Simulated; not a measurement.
One geometry of Cu(NCMe)(SH) (C2H4CuNS), several levels of theory.

```yaml
crystal:
  periodic: [false, false, false]
  atoms:
    - {symbol: Cu, position_ang: [0.119771, 0.050387, -2.155866]}
    - {symbol: N, position_ang: [0.117778, 0.052095, -0.331375]}
    - {symbol: C, position_ang: [0.120641, 0.056169, 0.842337]}
    - {symbol: C, position_ang: [0.130459, 0.065573, 2.292500]}
    - {symbol: H, position_ang: [1.036363, 0.586079, 2.664458]}
    - {symbol: H, position_ang: [0.132052, -0.970083, 2.689844]}
    - {symbol: H, position_ang: [-0.763326, 0.592704, 2.684489]}
    - {symbol: S, position_ang: [0.170457, 0.072477, -4.297006]}
    - {symbol: H, position_ang: [-1.064186, -0.505391, -4.389383]}
basis:
  gaussian: {orbitals: def2-TZVPD, initial_orbitals: start.molden}
hamiltonian: {xc: pbe0, dispersion: d4}
scf: {omitted_lower_state_checks: [starts]}
output: {orbitals: {seedname: orbitals}}
```

The file start.molden holds the orbitals of an earlier run on this structure, at another level or in another basis.

```sh
$ dft run in.yaml --threads 4 --pin off --events-out ev --progress --plain --max-ram 3916MiB
```

It prints (some lines left out):

```
Functional definition: PBE0
1594 factors; their error is unknown
mean field evaluation 1: about -59093.5651 eV, gradient 8.4e0 eV
mean field evaluation 2: about -59093.6602 eV, gradient 1.9e-1 eV
mean field evaluation 4: about -59093.7973 eV, gradient 1.2e-3 eV
mean field -59093.79729145 eV, -2171.6569952465 hartree, gradient 1.5e-5 eV, S^2 0.000000; 0 other end points of the search recorded, 0 dependent functions left out
reference -59093.79733843 eV, -2171.6569969727 hartree; 34, 34 occupied and 207, 207 virtual orbitals, 1594 factors
Total energy: -59093.94769220 eV, -2171.6625223719 hartree
Checks for a lower state left out: starts
```

Hardware: 4 threads of Arm Neoverse V2 on a shared host. Wall time 4.1 s, peak host memory 0.73 GiB.

As the first input, with `hamiltonian: {xc: r2scan, dispersion: d4}` (abridged; 6 s):

```
Functional definition: r2SCAN
mean field -59105.63610814 eV, -2172.0920637351 hartree, gradient 2.7e-5 eV, S^2 0.000000
Total energy: -59105.68032527 eV, -2172.0936886847 hartree
Checks for a lower state left out: starts
```

As the first input, with `gaussian: {orbitals: def2-SVP, initial_orbitals: start.molden}` (abridged; 1.4 s):

```
Functional definition: PBE0
mean field -59079.28517566 eV, -2171.1236848277 hartree, gradient 3.5e-5 eV, S^2 0.000000
Total energy: -59079.43557189 eV, -2171.1292117872 hartree
Checks for a lower state left out: starts
```

The first input with `gaussian: {orbitals: 6-31G}`, `hamiltonian: {xc: hf}` (abridged; 0.45 s):

```
Functional definition: HF
mean field -59010.90224480 eV, -2168.6106584702 hartree, gradient 1.7e-5 eV, S^2 0.000000
Total energy: -59010.90224480 eV, -2168.6106584702 hartree
Checks for a lower state left out: starts
```

First input, but with `hamiltonian: {xc: pbe, dispersion: d4}` (abridged; 2.9 s):

```
Functional definition: PBE
mean field -59093.11815121 eV, -2171.6320373030 hartree, gradient 2.2e-5 eV, S^2 0.000000
Total energy: -59093.29527063 eV, -2171.6385463216 hartree
Checks for a lower state left out: starts
```

The first input with `gaussian: {orbitals: def2-TZVP, initial_orbitals: start.molden}`, `hamiltonian: {xc: {name: wB97M-V}}` (abridged; 9 s):

```
Functional definition: wB97M-V
mean field -59103.95188108 eV, -2172.0301695322 hartree, gradient 1.7e-5 eV, S^2 0.000000
Total energy: -59103.95194171 eV, -2172.0301717602 hartree
Checks for a lower state left out: starts
```

The first input with `gaussian: {orbitals: def2-TZVP, initial_orbitals: start.molden}`, `hamiltonian: {xc: hse06, dispersion: d4}` (abridged; 3.1 s):

```
Functional definition: HSE06
mean field -59093.22372962 eV, -2171.6359172378 hartree, gradient 2.1e-5 eV, S^2 0.000000
Total energy: -59093.36482523 eV, -2171.6411024059 hartree
Checks for a lower state left out: starts
```

Geometry: PBE-D4/def2-SVP.

The 6-31G sets use Cartesian d functions. HSE06 is defined as in plane-wave codes, on full-range PBE exchange.
